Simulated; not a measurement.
All-electron atom: Rb II in [Ar] 3d9 4s2 4p6 4d1 (not the ground configuration). Method: scalar-relativistic Kohn-Sham, Wu-Cohen GGA, spin-polarised, spherical densities, point nucleus; open shells are filled with parallel spins first (spin-orbit coupling, left out, can overturn this in heavy ions); computed with a radial shooting solver on a logarithmic mesh with Libxc functionals.

Local quantities along the radius. ELF = 1/(1 + alpha^2) is the electron localisation function; alpha = (tau - tau_W)/tau_unif compares the Pauli kinetic energy density with that of the uniform gas (summed over spins). tau is taken from the large components.

```
   r/bohr * ELF (the largest magnitude, 1, reaches the edge; | marks zero)
 0.002127 |                                                      *
 0.002476 |                                                      *
 0.002882 |                                                      *
 0.003329 |                                                      *
 0.003875 |                                                      *
 0.004511 |                                                      *
  0.00521 |                                                      *
 0.006065 |                                                      *
 0.007061 |                                                      *
  0.00822 |                                                      *
 0.009493 |                                                      *
  0.01105 |                                                      *
  0.01287 |                                                      *
  0.01486 |                                                      *
   0.0173 |                                                      *
  0.02014 |                                                     *
  0.02344 |                                                     *
  0.02707 |                                                   *
  0.03152 |                                                *
  0.03669 |                                         *
  0.04237 |                                *
  0.04933 |                      *
  0.05743 |                *
  0.06686 |                *
  0.07721 |                     *
  0.08989 |                             *
   0.1046 |                                     *
   0.1208 |                                         *
   0.1407 |                                          *
   0.1638 |                                      *
   0.1907 |                            *
   0.2202 |                 *
   0.2563 |             *
   0.2984 |                  *
   0.3447 |                              *
   0.4012 |                                       *
   0.4671 |                                          *
   0.5438 |                                        *
    0.628 |                                  *
   0.7311 |                    *
   0.8511 |          *
   0.9829 |           *
    1.144 |                         *
    1.332 |                                        *
    1.551 |                                            *
    1.791 |                                           *
    2.085 |                                    *
    2.427 |                       *
    2.803 |          *
    3.263 |   *
    3.799 | *
    4.423 |*
    5.108 |*
    5.946 *
    6.923 *
    7.995 *
    9.307 *
    10.84 *
```

On this mesh the ELF has minima near r = 0.067, 0.26, 0.85 bohr, which separate the shells, and maxima near 0.14 (0.78), 0.47 (0.78), 1.6 (0.82).

The run behind this took 0.3 s of wall time on one thread of Arm Neoverse N1. The host was shared with other jobs.
